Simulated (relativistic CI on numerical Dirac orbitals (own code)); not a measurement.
Method of calculation: Dirac-Coulomb-Breit CI, KLI orbitals optimised for each configuration, model QED, unscaled Slater integrals (own radial code, finite nucleus).

The strongest absorption lines from the ground level of an ion, among the configurations computed and to levels below about 6270 eV (vacuum wavelength in nm, gf): 0.22186 (1.2), 0.22219 (0.73), 0.22378 (1.4), 0.22421 (0.68), 0.22504 (1.9), 0.24357 (1.1), 0.24425 (0.72), 0.96715 (1.6).

Task: Which ion is it?
A. No LXXVII
B. Mt LXXXIV
C. Lv XCIII
D. Lv XCI

Result: D. Lv XCI has 26 electrons and the ground level 3s²3p⁶3d⁸ ³F4; the strongest line goes to 3s²3p⁵3d⁸4s ³G°5. The pattern of lines fixes the number of electrons, and along that sequence the line energies rise steadily with the charge (about as its square where n changes within one kind of shell, about linearly where n is kept but much faster in heavy ions where fine structure, which grows about as Z⁴, sets the gap, and irregularly where shells cross), which fixes Z. Configurations outside the model, such as inner-shell arrays, can give stronger lines. At this charge energies of transitions that change n are usually good to better than 1 %, and those within a shell (Δn = 0) to a few per cent.

LS names give the leading component of a level, which can be under half, so a name can repeat, a term be missing and a line seem to break the LS rules.

Time and hardware: the run behind this took 1.7 s (wall time) on one thread (processor not recorded).
